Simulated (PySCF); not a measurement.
Ionisation of 4-fluoroaniline

Molecule: 4-fluoroaniline, `Nc1ccc(F)cc1` (C6H6FN). Coordinates in Å; atoms count from 1 in this order:
```
N     2.2949   -0.2727   -0.3313
C     0.9336   -0.1106   -0.1376
C     0.3536    1.1689   -0.1162
C    -1.0204    1.3326    0.0283
C    -1.8338    0.2142    0.1529
F    -3.1544    0.3689    0.2947
C    -1.2904   -1.0634    0.1341
C     0.0840   -1.2224   -0.0108
H     2.8725    0.5197   -0.0830
H     2.6838   -1.1496   -0.0099
H     0.9919    2.0505   -0.2181
H    -1.4710    2.3267    0.0469
H    -1.9505   -1.9270    0.2344
H     0.5093   -2.2292   -0.0297
```

These are calculated values, ωB97X-D3(BJ)/ma-def2-TZVP in PySCF (grid level 2) at geometries from PBE0-D3(BJ)/def2-SVP. The prefix ma- adds one diffuse s and one diffuse p function on all atoms but H. Zero-point and thermal terms (298.15 K, 1 bar) come from unscaled PBE0-D3(BJ)/def2-SVP harmonic frequencies, with soft modes damped to free rotors in the entropy.

Frontier levels of the parent: HOMO -8.10 eV, LUMO 0.98 eV.

Oxidation to the radical cation:
* Vertical ionisation energy (electronic): 7.92 eV
* Adiabatic ionisation energy (with zero-point energy): 7.61 eV
* Adiabatic, electronic part: 7.59 eV
* Vertical gap at the product's structure: 7.30 eV
* Inner reorganisation energy (four-point): 624 meV
* Relaxation of product / of parent: 335 / 289 meV
* ⟨S²⟩ of the product: 0.782
* Largest spin populations: C5 0.33, N1 0.33, C8 0.18, C3 0.18
* Largest changes of atomic charge: N1 0.20, C5 0.13, F6 0.10
* Distances that move most (Å): N1–C2 1.385 → 1.329; C5–F6 1.337 → 1.298; C2–C3 1.405 → 1.434; C2–C8 1.405 → 1.434
* Potential in acetonitrile: 5.42 V absolute, 0.87 V against Fc+/Fc computed at 4.54 V (solvation -29 → -240 kJ/mol)

Solvents are IEF-PCM continua (electrostatics only, gas-phase structures); absolute potentials refer to an electron at rest in vacuum. Fc+/Fc in acetonitrile, 4.54 V, is ωB97X-D3(BJ)/ma-def2-TZVP on PBE0-D3(BJ)/def2-SVP structures with GFN2-xTB thermal terms. Benchmark calculations put it near 5.0 V in acetonitrile and DMSO, so it is about 0.5 V low, and the value against it can read up to that much too high.

Measured values (NIST Chemistry WebBook, evaluated or the median of agreeing entries): vertical ionisation energy 8.18 eV (computed 7.92, difference -0.26).

Structures, frequencies and single points took 29 min of wall time on 1 thread of Arm Neoverse V1 (shared host), launched as `OMP_NUM_THREADS=1 python redox_run.py task.json out`.

Differences come from unrounded values, so a last digit can differ from that of the printed terms.
